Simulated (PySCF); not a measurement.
Isomers of C6H16P2.

All values: PBE0/pcSseg-1 (PySCF) at GFN2-xTB geometries, gas phase, one conformer each. Dipoles and anisotropies that the point group forbids are given as zero.

(1) Rank by HOMO energy, lowest first.
A. `[CH3:1][CH:2]([CH3:3])[P:4]([PH2:5])[CH:6]([CH3:7])[CH3:8]` with C1–C2–P4–P5 -70°, C2–P4–P5–H -171° and 97°, C2–P4–C6–C7 180°
B. `[CH3:1][CH:2]([CH3:3])[P:4]([CH3:5])[CH2:6][CH2:7][PH2:8]` with C1–C2–P4–C5 -90°, C2–P4–C6–C7 -74°, P4–C6–C7–P8 -20°, C6–C7–P8–H -72° and -165°
C. `[CH3:1][CH2:2][CH2:3][P:4]([CH3:5])[P:6]([CH3:7])[CH3:8]` with C1–C2–C3–P4 -177°, C2–C3–P4–C5 -76°, C3–P4–P6–C7 -82°
D. `[CH3:1][P:2]([CH2:3][PH2:4])[C:5]([CH3:6])([CH3:7])[CH3:8]` with C1–P2–C3–P4 -79°, P2–C3–P4–H -166° and -73°
E. `[CH2:1]=[P@:2]([CH3:3])([PH2:4])[C:5]([CH3:6])([CH3:7])[CH3:8]` with C1–P2–P4–H -38° and 54°

(2) Rank by the lowest IAO charge on any atom, lowest value first.
A. `[CH3:1][CH2:2][CH2:3][P:4]([CH3:5])[CH2:6][CH2:7][PH2:8]` with C1–C2–C3–P4 -175°, C2–C3–P4–C5 -78°, C3–P4–C6–C7 -84°, P4–C6–C7–P8 -34°, C6–C7–P8–H 94° and -174°
B. `[CH3:1][CH:2]([CH3:3])[P:4]([PH2:5])[CH:6]([CH3:7])[CH3:8]` with C1–C2–P4–P5 -70°, C2–P4–P5–H -171° and 97°, C2–P4–C6–C7 180°
C. `[CH2:1]=[P@@:2]([PH2:3])([CH2:4][CH3:5])[CH:6]([CH3:7])[CH3:8]` with C1–P2–P3–H -36° and 55°, C1–P2–C4–C5 53°, C1–P2–C6–C7 93°
D. `[CH2:1]=[P@:2]([CH3:3])([PH2:4])[C:5]([CH3:6])([CH3:7])[CH3:8]` with C1–P2–P4–H -38° and 54°

(3) Rank by dipole moment, highest first.
A. `[CH2:1]=[P@@:2]([PH2:3])([CH2:4][CH3:5])[CH:6]([CH3:7])[CH3:8]` with C1–P2–P3–H -36° and 55°, C1–P2–C4–C5 53°, C1–P2–C6–C7 93°
B. `[CH3:1][CH2:2][CH2:3][P:4]([CH3:5])[CH2:6][CH2:7][PH2:8]` with C1–C2–C3–P4 -175°, C2–C3–P4–C5 -78°, C3–P4–C6–C7 -84°, P4–C6–C7–P8 -34°, C6–C7–P8–H 94° and -174°
C. `[CH3:1][CH:2]([CH3:3])[P:4]([CH3:5])[CH2:6][CH2:7][PH2:8]` with C1–C2–P4–C5 -90°, C2–P4–C6–C7 -74°, P4–C6–C7–P8 -20°, C6–C7–P8–H -72° and -165°
D. `[CH3:1][CH:2]([CH3:3])[P:4]([PH2:5])[CH:6]([CH3:7])[CH3:8]` with C1–C2–P4–P5 -70°, C2–P4–P5–H -171° and 97°, C2–P4–C6–C7 180°
E. `[CH3:1][CH:2]([CH3:3])[P:4]([CH3:5])[P:6]([CH3:7])[CH3:8]` with C1–C2–P4–C5 158°, C2–P4–P6–C7 159°
F. `[CH3:1][CH2:2][CH2:3][P:4]([CH3:5])[P:6]([CH3:7])[CH3:8]` with C1–C2–C3–P4 -177°, C2–C3–P4–C5 -76°, C3–P4–P6–C7 -82°

Answers

(1) D (-6.51 eV), A (-6.18 eV), C (-5.98 eV), B (-5.81 eV), E (-5.18 eV).

(2) D (-0.914 e), C (-0.886 e), A (-0.608 e), B (-0.415 e).

(3) B (2.30 D), C (1.81 D), A (1.42 D), D (1.02 D), E (0.39 D), F (0.17 D).

All values together:

| SMILES | μ (D) | HOMO (eV) | LUMO (eV) | lowest IAO charge (e) | highest IAO charge (e) | lowest Hirshfeld charge (e) | highest Hirshfeld charge (e) |
| --- | --- | --- | --- | --- | --- | --- | --- |
| CP(CP)C(C)(C)C | 1.94 | -6.51 | 0.54 | -0.613 (C) | +0.462 (P) | -0.170 (C) | +0.151 (P) |
| CC(C)CPP(C)C | 0.33 | -6.10 | 0.26 | -0.609 (C) | +0.327 (P) | -0.170 (C) | +0.101 (P) |
| CCCP(C)CCP | 2.30 | -6.09 | 0.56 | -0.608 (C) | +0.506 (P) | -0.165 (C) | +0.178 (P) |
| CC(C)P(C)CCP | 1.81 | -5.81 | 0.40 | -0.613 (C) | +0.486 (P) | -0.169 (C) | +0.168 (P) |
| CPCCCP(C)C | 1.39 | -6.41 | 0.76 | -0.610 (C) | +0.488 (P) | -0.168 (C) | +0.159 (P) |
| C=[P@@](P)(CC)C(C)C | 1.42 | -5.19 | -0.02 | -0.886 (C) | +0.968 (P) | -0.297 (C) | +0.321 (P) |
| C=[P@](C)(P)C(C)(C)C | 2.58 | -5.18 | 0.17 | -0.914 (C) | +0.964 (P) | -0.327 (C) | +0.320 (P) |
| CP(C)CCP(C)C | 0.00 | -6.43 | 1.03 | -0.611 (C) | +0.495 (P) | -0.168 (C) | +0.145 (P) |
| CC(C)CP(C)CP | 1.80 | -6.62 | 0.61 | -0.618 (C) | +0.486 (P) | -0.169 (C) | +0.166 (P) |
| CC(C)P(C)P(C)C | 0.39 | -5.99 | 0.38 | -0.602 (C) | +0.301 (P) | -0.171 (C) | +0.105 (P) |
| CC(C)P(P)C(C)C | 1.02 | -6.18 | 0.43 | -0.415 (C) | +0.276 (P) | -0.124 (C) | +0.102 (P) |
| CCCP(C)P(C)C | 0.17 | -5.98 | 0.40 | -0.607 (C) | +0.308 (P) | -0.170 (C) | +0.101 (P) |

Conformers: `[CH3:1][P:2]([CH2:3][PH2:4])[C:5]([CH3:6])([CH3:7])[CH3:8]` with C1–P2–C3–P4 -79°, P2–C3–P4–H -166° and -73°; `[CH3:1][CH:2]([CH3:3])[CH2:4][PH:5][P:6]([CH3:7])[CH3:8]` with C1–C2–C4–P5 -63°, C2–C4–P5–P6 -151°, C4–P5–P6–C7 175°; `[CH3:1][CH2:2][CH2:3][P:4]([CH3:5])[CH2:6][CH2:7][PH2:8]` with C1–C2–C3–P4 -175°, C2–C3–P4–C5 -78°, C3–P4–C6–C7 -84°, P4–C6–C7–P8 -34°, C6–C7–P8–H 94° and -174°; `[CH3:1][CH:2]([CH3:3])[P:4]([CH3:5])[CH2:6][CH2:7][PH2:8]` with C1–C2–P4–C5 -90°, C2–P4–C6–C7 -74°, P4–C6–C7–P8 -20°, C6–C7–P8–H -72° and -165°; `[CH3:1][PH:2][CH2:3][CH2:4][CH2:5][P:6]([CH3:7])[CH3:8]` with C1–P2–C3–C4 -170°, P2–C3–C4–C5 180°, C3–C4–C5–P6 -61°, C4–C5–P6–C7 -177°; `[CH2:1]=[P@@:2]([PH2:3])([CH2:4][CH3:5])[CH:6]([CH3:7])[CH3:8]` with C1–P2–P3–H -36° and 55°, C1–P2–C4–C5 53°, C1–P2–C6–C7 93°; `[CH2:1]=[P@:2]([CH3:3])([PH2:4])[C:5]([CH3:6])([CH3:7])[CH3:8]` with C1–P2–P4–H -38° and 54°; `[CH3:1][P:2]([CH3:3])[CH2:4][CH2:5][P:6]([CH3:7])[CH3:8]` with C1–P2–C4–C5 177°, P2–C4–C5–P6 180°, C4–C5–P6–C7 -177°; `[CH3:1][CH:2]([CH3:3])[CH2:4][P:5]([CH3:6])[CH2:7][PH2:8]` with C1–C2–C4–P5 175°, C2–C4–P5–C6 -81°, C4–P5–C7–P8 -88°, P5–C7–P8–H -48° and 44°; `[CH3:1][CH:2]([CH3:3])[P:4]([CH3:5])[P:6]([CH3:7])[CH3:8]` with C1–C2–P4–C5 158°, C2–P4–P6–C7 159°; `[CH3:1][CH:2]([CH3:3])[P:4]([PH2:5])[CH:6]([CH3:7])[CH3:8]` with C1–C2–P4–P5 -70°, C2–P4–P5–H -171° and 97°, C2–P4–C6–C7 180°; `[CH3:1][CH2:2][CH2:3][P:4]([CH3:5])[P:6]([CH3:7])[CH3:8]` with C1–C2–C3–P4 -177°, C2–C3–P4–C5 -76°, C3–P4–P6–C7 -82°.

Cost: 12 timed runs behind this (PBE0/pcSseg-1 NMR shielding; inputs of 24 atoms) took 32 s to 3.2 min of wall time each (median 52 s), on one thread of Arm Neoverse V1 or Arm Neoverse V2 (where recorded). Some hosts were shared, so the times are rough.
